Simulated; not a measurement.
Consider the substitution at a C–S bond: `CCCCSCCCC` + H–F → `CCCCF` + `CCCCS`.

Computed with an electronic-structure code on PBE0-D4/def2-TZVP structures; ΔE is electronic, products minus reactants. CCSD(T)/CBS is the MP2 limit (def2-TZVPP, def2-QZVPP) plus CCSD(T) − MP2 in def2-TZVPP, frozen cores. This one scheme is used for every species. Functionals use def2-TZVPP. B3LYP here is the variant with VWN-RPA as its local correlation; programs differ in this. One conformer a species, not always the lowest.

`CCCCSCCCC`:

Z-matrix (Å, degrees):
```
C
C 1 1.521
H 1 1.094 2 110.9
H 1 1.092 2 111.2 3 119.7
H 1 1.092 2 112.0 3 -120.2
C 2 1.525 1 114.1 3 56.7
H 2 1.095 1 109.1 3 -64.7
H 2 1.096 1 109.7 3 179.6
C 6 1.518 2 113.4 1 66.8
H 6 1.094 2 109.9 1 -171.6
H 6 1.096 2 108.8 1 -55.5
S 9 1.805 6 114.9 2 176.8
H 9 1.092 6 111.7 2 -58.3
H 9 1.094 6 110.1 2 59.9
C 12 1.805 9 102.1 6 63.3
C 15 1.517 12 115.3 9 61.1
H 15 1.094 12 109.7 9 -64.8
H 15 1.094 12 103.8 9 -178.3
C 16 1.521 15 112.4 12 175.9
H 16 1.096 15 109.8 12 -62.7
H 16 1.095 15 109.1 12 53.5
C 19 1.519 16 112.7 15 179.2
H 19 1.096 16 109.3 15 57.0
H 19 1.096 16 109.2 15 -58.6
H 22 1.092 19 111.6 16 179.8
H 22 1.094 19 111.1 16 -60.0
H 22 1.093 19 111.1 16 59.6
```

H–F:

```xyz
2

F    -0.006   -0.239    0.393
H     0.006    0.239   -0.393
```

`CCCCF`:

```xyz
14

C     0.587   -1.702    0.744
C     0.651   -0.397   -0.030
C    -0.632    0.410    0.076
C    -0.600    1.700   -0.702
F    -0.469    1.443   -2.059
H     0.406   -1.524    1.808
H    -0.223   -2.339    0.375
H     1.518   -2.266    0.655
H     0.858   -0.600   -1.085
H     1.488    0.209    0.335
H    -1.483   -0.188   -0.269
H    -0.833    0.660    1.125
H     0.252    2.322   -0.406
H    -1.522    2.273   -0.566
```

`CCCCS`:

```xyz
15

C     1.037   -1.893   -0.310
C    -0.181   -1.017   -0.075
C     0.180    0.447    0.126
C    -1.039    1.320    0.352
S    -0.662    3.063    0.670
H     1.586   -1.574   -1.200
H     0.758   -2.940   -0.450
H     1.727   -1.844    0.537
H    -0.870   -1.108   -0.923
H    -0.731   -1.378    0.802
H     0.728    0.812   -0.750
H     0.860    0.553    0.978
H    -1.583    0.995    1.243
H    -1.735    1.250   -0.487
H    -0.075    3.315   -0.511
```

Task: Is it downhill or uphill in electronic energy at CCSD(T)/CBS, and by how much? (Best estimate.)

Result: The calculation gave: Uphill: ΔE = +9.7 kcal/mol.

Task: What do these levels give: LDA (SPW92), r2SCAN-D4, B3LYP-D4, r2SCAN0-D4, HF/def2-SVP, CCSD(T)/def2-SVP? (Estimate.)

Result: Computed: LDA (SPW92) 7.5, r2SCAN-D4 6.0, B3LYP-D4 6.0, r2SCAN0-D4 6.9, HF/def2-SVP -4.4, CCSD(T)/def2-SVP 3.7 kcal/mol.

Largest T1 diagnostic among the species: 0.009.

In def2-TZVPP, CCSD(T) changes the Hartree–Fock value by +9.5 kcal/mol (the triples alone add +1.4 kcal/mol) and MP2 changes it by +12.9 kcal/mol. Leaving LDA and LC-ωPBE aside and taking each functional with its dispersion term where it has one, the values, not all of them listed here, spread over 4.6 kcal/mol, from CAM-B3LYP-D4 to revPBE-D4. LDA lies +3.1 kcal/mol from PBE without D4. The D4 term adds +4.6 kcal/mol with B3LYP and +2.8 kcal/mol with PBE0; it sums over pairs of atoms, weighted by their polarisabilities, and B3LYP, whose exchange is more repulsive, gets the larger term.

Wall times of runs on species here (2 to 27 atoms): CCSD(T)/def2-QZVPP single point, 0.75 s on 2 threads; PBE0-D4/def2-TZVPP single point (4 runs), 0.15 to 12 s each on 2 to 5 threads, plus one NVIDIA H100 GPU for one of the runs; r2SCAN-D4/def2-TZVPP single point (4 runs), 0.5 to 19 s each on 2 to 5 threads, plus one NVIDIA H100 GPU for one of the runs; LC-wPBE/def2-TZVPP single point (2 runs), 3.1 to 13 s each on 4 to 5 threads, plus one NVIDIA H100 GPU for one of the runs; PBE0-D4/def2-TZVP relaxation (4 runs), 0.76 s to 1.8 min each on 2 to 5 threads, plus one NVIDIA H100 GPU for one of the runs; CCSD(T)/def2-TZVPP single point (4 runs), 0.25 s to 18 min each on 2 to 5 threads, plus one NVIDIA H100 GPU for one of the runs. They ran on AMD EPYC 7R13 or Arm Neoverse V1 (where recorded). Some hosts and some GPUs were shared, so the times are rough. The program was a development build.
